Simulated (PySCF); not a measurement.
# State search for BiAt

Unrestricted PBE0; basis Bi def2-SVP with ECP60, At def2-SVP with ECP60; scalar-relativistic core potentials; PySCF 2.14. Outer shells of the fragments: Bi 5d10 6s2 6p3; At 5d10 6s2 6p5.

Followed along the bond (rough minima from three points):

| 2Ms+1 | unpaired | ⟨S²⟩ at the start | R at minimum (Å) | Te (eV) |
| --- | --- | --- | --- | --- |
| 3 | π ↑↑ | 2.01 | 2.89 | 0.00 |
| 1 | π ↑↓ | 1.00 | 2.89 | 0.31 |
| 1 | none | 0.00 | 2.87 | 1.12 |
| 5 | σ ↑, π ↑↑↑ | 6.00 | none in the scan | ≤ 2.78 |

Solutions found at the starting distance of 2.885 Å, counted from the lowest of them; the search is not exhaustive and high or unbound solutions are not listed, so other states can lie among these:

```csv
2Ms+1,unpaired,term,E (eV),⟨S²⟩,⟨Lz²⟩,μ (D)
3,π ↑↑,³Σ⁻,0.00,2.01,0.00,-2.09
1,π ↑↓,mixed,0.31,1.00,2.01,-1.94
1,none,mixed,1.12,0.00,2.00,-1.52
3,"σ ↑, π ↑",³Π,2.15,2.03,1.01,-2.16
1,"σ ↓, π ↑",mixed,2.39,1.01,1.01,-2.04
3,π ↑↑,mixed,3.45,2.00,2.01,3.66
```

A term symbol is given only where ⟨S²⟩ and ⟨Lz²⟩ are close to those of a pure state; real π, δ and φ orbitals otherwise mix terms. A positive dipole means Bi(−)At(+).

These are scalar-relativistic numbers at best; spin–orbit coupling would shift them, the dissociation energy most. Counting both spins, an empty level lies below a filled one in some of these solutions, because spin and occupation are held.

The PySCF run behind this (2 atoms in its input) took 19 s on one thread of Arm Neoverse N1. The host was shared with other jobs.
